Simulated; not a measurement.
By single points with CAM-B3LYP-D3(BJ)/def2-SVP this is an excited spin state. This state lies 0.81 eV above the broken-symmetry singlet at the restricted geometry.

[3]rhombene `c1cc2cc3ccc4cc5cccc6cc7ccc8cc(c1)c2c1c3c4c(c56)c7c81` (charge 0, multiplicity 3)

These are CAM-B3LYP-D3(BJ)/def2-SVP // PBE-D3(BJ)/def2-SVP values and carry that method's errors.

The highest occupied spin orbital comes out as -4.97 eV. The dipole moment comes out as 0.00 D and the total energy is -1150.2971 Ha. The cost is roughly 13 core-minutes.

```xyz
44

C     -4.9381    -2.8526    -0.0038
C     -4.9492    -1.4529    -0.0033
C     -3.7240    -0.7087    -0.0022
C     -3.7003     0.7023    -0.0014
C     -2.4841     1.4313    -0.0002
C     -2.4517     2.8650     0.0008
C     -1.2571     3.5551     0.0019
C      0.0011     2.8670     0.0020
C      1.2402     3.5563     0.0030
C      2.4743     2.8719     0.0028
C      3.7311     3.5615     0.0036
C      4.9381     2.8526     0.0033
C      4.9492     1.4529     0.0022
C      3.7240     0.7086     0.0015
C      3.7003    -0.7023     0.0006
C      2.4842    -1.4313     0.0000
C      2.4517    -2.8650    -0.0006
C      1.2571    -3.5551    -0.0012
C     -0.0011    -2.8670    -0.0013
C     -1.2402    -3.5563    -0.0021
C     -2.4743    -2.8720    -0.0024
C     -3.7311    -3.5615    -0.0034
C     -2.4761    -1.4304    -0.0018
C     -1.2423    -0.7177    -0.0008
C     -1.2405     0.7159     0.0000
C     -0.0004     1.4322     0.0010
C      1.2423     0.7176     0.0010
C      2.4761     1.4304     0.0018
C      1.2405    -0.7159     0.0001
C      0.0004    -1.4322    -0.0006
H     -5.8911    -3.4032    -0.0047
H     -5.9022    -0.9025    -0.0036
H     -4.6532     1.2546    -0.0017
H     -3.4077     3.4112     0.0007
H     -1.2526     4.6562     0.0027
H      1.2378     4.6577     0.0038
H      3.7304     4.6620     0.0045
H      5.8911     3.4032     0.0038
H      5.9022     0.9025     0.0019
H      4.6532    -1.2546     0.0004
H      3.4077    -3.4112    -0.0006
H      1.2526    -4.6562    -0.0016
H     -1.2378    -4.6577    -0.0026
H     -3.7304    -4.6620    -0.0037
```
Charge 0, spin multiplicity 3.
